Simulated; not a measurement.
ClF2GeH (`[F][GeH]([F])[Cl]`). Total charge 0; spin multiplicity 1.

| atom | x (Å) | y (Å) | z (Å) |
| --- | --- | --- | --- |
| F1 | 0.7635 | -1.5096 | -0.1767 |
| Ge2 | -0.1069 | -0.0476 | 0.0237 |
| F3 | 0.2709 | 0.4877 | 1.6068 |
| Cl4 | 0.6734 | 1.3612 | -1.3384 |
| H5 | -1.6009 | -0.2918 | -0.1155 |

Task: What are the harmonic wavenumbers in cm⁻¹ at PBE0-D4/def2-TZVP (finite differences of forces, unscaled)? (Estimate.)

Result: The calculation gave: 178, 215, 254, 461, 702, 705, 741, 752, 2246.

Task: Is this a minimum?

Result: Yes, all 9 modes are real.

Task: Give the ideal-gas thermochemistry at 298.15 K and 1 bar (rigid rotor, harmonic oscillator; point group Cs, symmetry number 1).

Result: Zero-point energy 37.4 kJ/mol; H(298) − E = 53.3 kJ/mol; entropy 315.5 J/(mol·K), of which translation 171.1, rotation 111.2, vibration 33.2; G(298) − E = -40.7 kJ/mol.

Task: And at 400, 500, 600, 800 and 1000 K?

Result: 
```
T (K)  H − E (kJ/mol)  S (J/mol/K)  G − E (kJ/mol)
  400            61.4        338.7           -74.1
  500            70.0        357.9          -108.9
  600            79.1        374.4          -145.6
  800            98.0        401.7          -223.3
 1000           117.8        423.7          -305.9
```

Task: Rotational constants (cm⁻¹)?

Result: 0.189, 0.09693, 0.07473.

Wall times of runs on this molecule (5 atoms): PBE0-D4/def2-TZVP relaxation, 24 s; PBE0-D4/def2-TZVP vibrational analysis, 49 s. They ran on 2 threads (processor not recorded). The program was a development build.
